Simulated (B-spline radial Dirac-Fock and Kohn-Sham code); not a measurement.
**Scattering functions of No³⁺**

System: the No³⁺ ion in the configuration [Rn] 5f11 7s2 (not the ground configuration).

Input file task.json (cfg lists n, l and occupation; rrms is the nuclear radius in fm):

```json
{"items": [{
  "Z": 102,
  "q": 3,
  "cfg": [[1, 0, 2], [2, 0, 2], [2, 1, 6], [3, 0, 2], [3, 1, 6], [3, 2, 10], [4, 0, 2], [4, 1, 6], [4, 2, 10], [4, 3, 14], [5, 0, 2], [5, 1, 6], [5, 2, 10], [5, 3, 11], [6, 0, 2], [6, 1, 6], [7, 0, 2]],
  "A": 259,
  "rrms": 5.8989,
  "do": ["scatter"],
  "s": [0.0, 0.03, 0.04, 0.06, 0.07, 0.09, 0.12, 0.15, 0.19, 0.24, 0.31, 0.39, 0.5, 0.64, 0.81, 1.04, 1.33, 1.69, 2.16, 2.76, 3.52, 4.5, 5.74],
  "pz": [0, 0.1, 0.2, 0.3, 0.4, 0.5, 0.6, 0.8, 1.0, 1.2, 1.4, 1.6, 1.8, 2.0, 2.5, 3.0, 4.0, 5.0, 7.0, 10.0, 15.0, 20.0, 30.0, 40.0, 60.0, 100.0],
  "hv_scatter": [1000, 5000, 8047.8, 10000, 17479.3, 50000, 500000, 1000000]
}]}
```

Launch: `python xray_run.py task.json out`

Method: Dirac-Fock orbitals of the configuration average with a finite nucleus. Computed with a B-spline atomic structure program. f₀ is the Fourier transform of the spherical electron density, S the Waller-Hartree incoherent function, and s = sin θ/λ. The electron scattering factor follows from the Mott-Bethe formula f_e = 0.023934 Å⁻¹·(Z − f₀)/s².

```tsv
s (Å⁻¹)	f₀	S	f_e (Å)
0	99.000	0.000	–
0.03	98.619	0.466	89.925
0.04	98.327	0.812	54.947
0.06	97.516	1.729	29.808
0.07	97.007	2.275	24.388
0.09	95.808	3.476	18.298
0.12	93.643	5.405	13.889
0.15	91.177	7.340	11.513
0.19	87.630	9.825	9.527
0.24	83.055	12.745	7.872
0.31	76.735	16.500	6.292
0.39	69.972	20.507	5.040
0.5	61.902	25.619	3.839
0.64	53.797	31.309	2.817
0.81	46.409	37.447	2.028
1.04	39.042	44.627	1.393
1.33	32.167	52.130	0.945
1.69	25.571	58.963	0.640
2.16	19.297	65.288	0.424
2.76	14.814	71.790	0.274
3.52	11.994	78.213	0.174
4.5	9.153	83.591	0.110
5.74	6.480	87.774	0.069
```

f₀ starts at the number of electrons, 99, and has fallen to half at s ≈ 0.74 Å⁻¹. The sum of ⟨r²⟩ over the electrons is 58.07 bohr². For an ion f_e diverges as s goes to zero, because of the net charge.
